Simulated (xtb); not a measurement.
xtb input (GFN2-xTB):

```bash
xtb mol.xyz --gfn 2 --ohess tight --chrg 1 --uhf 0
```
mol.xyz:
```
3

As     0.24955570     0.02556884     0.01670369
As    -1.88876079     0.00416358    -0.00292369
H      1.59869007     0.00598843    -0.03201129
```

End of the output (during the optimisation the near-linear start rearranged to a C2v structure with H bridging the two As atoms; the values are for that structure):

```
   ------------------------------------------------------------------------
    298.15    0.444429E-02    0.876910E-02    0.304702E-01   -0.217011E-01
   ------------------------------------------------------------------------

         :::::::::::::::::::::::::::::::::::::::::::::::::::::
         ::                  THERMODYNAMIC                  ::
         :::::::::::::::::::::::::::::::::::::::::::::::::::::
         :: total free energy          -4.781993408300 Eh   ::
         ::.................................................::
         :: total energy               -4.760292349274 Eh   ::
         :: zero point energy           0.004324804041 Eh   ::
         :: G(RRHO) w/o ZPVE           -0.026025863068 Eh   ::
         :: G(RRHO) contrib.           -0.021701059027 Eh   ::
         :::::::::::::::::::::::::::::::::::::::::::::::::::::

optimized geometry written to: xtbopt.xyz

           -------------------------------------------------
          | TOTAL ENERGY               -4.760292349274 Eh   |
          | TOTAL ENTHALPY             -4.751523250686 Eh   |
          | TOTAL FREE ENERGY          -4.781993408300 Eh   |
          | GRADIENT NORM               0.000024234834 Eh/α |
          | HOMO-LUMO GAP               2.531776200794 eV   |
           -------------------------------------------------

------------------------------------------------------------------------
------------------------------------------------------------------------
 total:
 SCF:
 ANC optimizer:
 analytical hessian:
```
